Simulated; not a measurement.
Mulliken charges of `O=CSB[SiH3]` from ωB97M-V/def2-TZVPP (PBE0-D4/def2-TZVP geometry).

| atom | x (Å) | y (Å) | z (Å) | charge (e) |
| --- | --- | --- | --- | --- |
| O1 | -2.081 | 2.150 | 1.388 | -0.217 |
| C2 | -1.359 | 1.342 | 0.902 | 0.104 |
| S3 | -1.742 | -0.418 | 0.906 | 0.054 |
| B4 | -0.376 | -1.167 | 0.074 | -0.103 |
| Si5 | 1.295 | -0.403 | -0.747 | 0.014 |
| H6 | -0.399 | 1.576 | 0.408 | 0.106 |
| H7 | -0.500 | -2.355 | 0.003 | 0.099 |
| H8 | 1.307 | -0.798 | -2.182 | -0.017 |
| H9 | 2.456 | -1.048 | -0.075 | -0.017 |
| H10 | 1.482 | 1.071 | -0.674 | -0.022 |

Problem. By hand: the dipole of these point charges (1 e Å = 4.8032 D).

Solution. Σ q r = (0.085, -0.293, -0.080) e Å, of length 0.315 e Å = 1.51 D.

Problem. How does the dipole of the full density compare? (Estimate.)

Solution. The calculation gave: (0.287, -0.219, -0.181) e Å, 1.94 D; the point charges give 0.78 times that, at 36° from its direction.

Point charges leave out the atoms' own dipoles, such as those of lone pairs, and Mulliken's split depends on the basis, so the two needn't agree.

Wall-clock times of runs on this molecule (10 atoms): PBE0-D4/def2-TZVPP single point, 1.6 s; wB97M-V/def2-TZVPP single point, 4.7 s; PBE0-D4/def2-TZVP relaxation, 16 s. They ran on 4 threads of AMD EPYC 9R45. The hosts were shared, and the program was a development build.
